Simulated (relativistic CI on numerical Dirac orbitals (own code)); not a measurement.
# Calculated levels, Am²¹⁺

Computed by Dirac-Coulomb-Breit CI, orbitals from a KLI potential per configuration, model QED (radiative potential, 1s self-energy scaled to tabulated hydrogen-like ionisation energies), unscaled Slater integrals (own radial code, finite nucleus).

Configuration list (outside the closed core [Kr] 4d10 4f14): 5s²5p⁶5d⁶, 5s²5p⁶5d⁵5f, 5s²5p⁵5d⁷, 5s²5p⁶5d⁵6s, 5s²5p⁴5d⁸, 5s²5p⁶5d⁵5g, 5s5p⁶5d⁷, 5s²5p⁶5d⁵6p, 5s²5p⁶5d⁴6s², 5s²5p⁶5d⁴5f6s, 5s²5p⁶5d⁵6d, 5p⁶5d⁸, 5s²5p⁶5d⁵7s, 5s5p⁶5d⁵6s², 5s5p⁶5d⁶6s, 5p⁶5d⁷6s. Levels of other configurations are missing.

The lowest level is 5s²5p⁶5d⁶ ³F4, with 39 % of that term; Hund's rules for 5s²5p⁶5d⁶ give ⁵D with J = 4, of which the calculation keeps J, while another term leads.

```csv
No.,Configuration,Term,J,E (cm⁻¹),%,Next component (%),jj configuration (%)
1,5s²5p⁶5d⁶,³F,4,0,39,36 ⁵D,5d5/2^2 (95)
2,5s²5p⁶5d⁶,³P,2,12462,41,20 ³D,5d5/2^2 (95)
3,5s²5p⁶5d⁶,³P,0,42300,50,30 ¹S,5d5/2^2 (88)
4,5s²5p⁶5d⁶,⁵D,3,83617,67,21 ³F,5d3/2^3 5d5/2^3 (96)
5,5s²5p⁶5d⁶,⁵D,4,89741,43,22 ³H,5d3/2^3 5d5/2^3 (95)
6,5s²5p⁶5d⁶,⁵D,1,91485,51,30 ³P,5d3/2^3 5d5/2^3 (96)
7,5s²5p⁶5d⁶,³G,5,106958,61,39 ³H,5d3/2^3 5d5/2^3 (100)
8,5s²5p⁶5d⁶,³H,6,109430,69,31 ¹I,5d3/2^3 5d5/2^3 (99)
9,5s²5p⁶5d⁶,³F,2,115670,48,24 ¹D,5d3/2^3 5d5/2^3 (95)
10,5s²5p⁶5d⁶,³D,3,118930,30,28 ³G,5d3/2^3 5d5/2^3 (97)
11,5s²5p⁶5d⁶,³P,0,134944,72,21 ¹S,5d3/2^3 5d5/2^3 (84)
12,5s²5p⁶5d⁶,³P,1,141309,59,34 ³D,5d3/2^3 5d5/2^3 (95)
13,5s²5p⁶5d⁶,³D,2,141940,36,21 ³F,5d3/2^3 5d5/2^3 (87)
14,5s²5p⁶5d⁶,¹G,4,144663,40,31 ³G,5d3/2^3 5d5/2^3 (94)
15,5s²5p⁶5d⁶,³F,3,148488,55,38 ¹F,5d3/2^3 5d5/2^3 (99)
16,5s²5p⁶5d⁶,⁵D,2,180641,59,30 ³P,5d3/2^2 5d5/2^4 (95)
17,5s²5p⁶5d⁶,⁵D,0,186021,61,39 ¹S,5d3/2^2 5d5/2^4 (95)
18,5s²5p⁶5d⁶,³H,4,195768,42,38 ³F,5d3/2^2 5d5/2^4 (98)
19,5s²5p⁶5d⁶,³D,3,200353,27,26 ⁵D,5d3/2^2 5d5/2^4 (92)
20,5s²5p⁶5d⁶,³H,5,205204,61,39 ³G,5d3/2^2 5d5/2^4 (100)
21,5s²5p⁶5d⁶,³G,3,214089,42,42 ³F,5d3/2^2 5d5/2^4 (98)
22,5s²5p⁶5d⁶,¹I,6,214930,69,31 ³H,5d3/2^2 5d5/2^4 (99)
23,5s²5p⁶5d⁶,³D,1,217976,48,46 ³P,5d3/2^2 5d5/2^4 (93)
24,5s²5p⁶5d⁶,³F,2,225407,34,32 ³P,5d3/2^2 5d5/2^4 (94)
25,5s²5p⁶5d⁶,¹G,4,225776,52,27 ³G,5d3/2^2 5d5/2^4 (95)
26,5s²5p⁶5d⁶,³F,2,245730,69,17 ³P,5d3/2^2 5d5/2^4 (97)
27,5s²5p⁶5d⁶,³F,4,255650,61,32 ¹G,5d3/2^2 5d5/2^4 (96)
28,5s²5p⁶5d⁶,¹D,2,287329,81,8 ³P,5d3/2^2 5d5/2^4 (95)
29,5s²5p⁶5d⁶,³P,1,290122,64,36 ⁵D,5d3/2 5d5/2^5 (98)
30,5s²5p⁶5d⁶,¹S,0,316055,78,19 ³P,5d3/2^2 5d5/2^4 (89)
```

Energies count from the lowest computed level. Filled j subshells are mostly left out of the jj labels.

The mean weight of the leading LS term, summed over parents, in these 30 levels is 54 %, and that of the leading jj configuration (from the same eigenvectors) 95 %, so the LS labels are nominal.

At this charge energies of transitions that change n are usually good to better than 1 %, and those within a shell (Δn = 0) to a few per cent. Terms inside the open d or f shell come out too wide with unscaled integrals, by 10 to 20 % near the neutral atom and by less at high charge.

LS names give the leading component of a level, which can be under half, so a name can repeat, a term be missing and a line seem to break the LS rules.

Time and hardware: the calculation behind this took 2.8 s (wall time) on one thread (processor not recorded).
